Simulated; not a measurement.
Results of a calculation; reference values are marked as such.
Ta+, configuration [Kr] 4d10 4f14 5s2 5p5.5 5d3 6s1 6d0.5 (fractional occupations, a model configuration). Code: a radial shooting solver on a logarithmic mesh with Libxc functionals. Model: scalar-relativistic Kohn-Sham, SOGGA, spin-polarised, spherical densities, finite nucleus; open shells are filled with parallel spins first (spin-orbit coupling, left out, can overturn this in heavy ions); Fermi nuclear charge, rms radius 5.3507 fm.

Normalised radial functions P(r) = r R(r), r in bohr:

```
   r/bohr * 5p up (the largest magnitude, 1.02, reaches the edge; | marks zero)
 0.002579                             *
 0.003027                             *
  0.00358                             *
 0.004235                             *
  0.00497                             |*
  0.00588                             |*
   0.0069                             |*
 0.008162                             |*
 0.009655                             | *
  0.01133                             | *
   0.0134                             |  *
  0.01573                             |  *
  0.01861                             |   *
  0.02201                             |    *
  0.02583                             |    *
  0.03055                             |     *
  0.03585                             |     *
  0.04241                             |      *
  0.05017                             |     *
  0.05888                             |    *
  0.06965                             | *
  0.08174                             *
  0.09669                         *   |
   0.1144                      *      |
   0.1342                    *        |
   0.1588                    *        |
   0.1878                      *      |
   0.2204                           * |
   0.2607                             |   *
    0.306                             |         *
   0.3619                             |             *
   0.4282                             |            *
   0.5024                             |       *
   0.5944                            *|
   0.6975                  *          |
   0.8251         *                   |
    0.976   *                         |
    1.145  *                          |
    1.355    *                        |
     1.59         *                   |
    1.881               *             |
    2.225                    *        |
    2.611                        *    |
    3.089                           * |
    3.625                            *|
    4.288                             *
    5.072                             *
    5.952                             *
    7.041                             *
    8.262                             *
    9.774                             *
    11.56                             *
    13.57                             *
    16.05                             *
    18.84                             *
    22.28                             *
```

5p up: eigenvalue -51.518 eV, 3 radial nodes at r = 0.0804, 0.234, 0.584 bohr, <r> = 1.29 bohr, 90 % of the charge inside 1.89 bohr.

Timing: the run behind this took 0.47 s of wall time on one thread of Arm Neoverse N1. The host was shared with other jobs, which can slow a run.
